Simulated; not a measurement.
Reactions of `OC[BH][AlH2]`.

Calculated with an electronic-structure code (gas phase, PBE0-D4/def2-TZVP geometries, no zero-point term in ΔE). CBS: MP2 limit from def2 TZ/QZ plus the TZ coupled-cluster correction, frozen cores. This one scheme is used for every species. Functionals use def2-TZVPP. Each species was taken in one conformer, which may not be the lowest. Close contacts that the SMILES don't draw, and that count in the energies: O···B 1.68 Å in `BCO`.

```tsv
reaction	CCSD(T)/CBS(def2) (kcal/mol)
`OC[BH][AlH2]` + CH₃NH₂ → `CN[BH][AlH2]` + CH₃OH	-37.1
`OC[BH][AlH2]` + `CCO` → `CC[O][AlH2]` + `BCO`	-41.2
`OC[BH][AlH2]` + `O[SiH3]` → `[AlH2][BH]O[SiH3]` + CH₃OH	?
`OC[BH][AlH2]` + `C[SiH2]BN` → `C[SiH2]B[NH][AlH2]` + `BCO`	-25.2
```

Fill in the missing values. (An estimate is asked.)

The calculation gave: `OC[BH][AlH2]` + `O[SiH3]` → `[AlH2][BH]O[SiH3]` + CH₃OH: -30.7 kcal/mol.

Largest T1 diagnostic: 0.014, for `CN[BH][AlH2]`.

Wall times of runs on species here: PBE0-D4/def2-TZVP vibrational analysis (10 runs), 22 s to 3.3 min each. They ran on 2 threads of various Arm Neoverse and Intel Xeon processors (where recorded). Some shared hosts; development build.
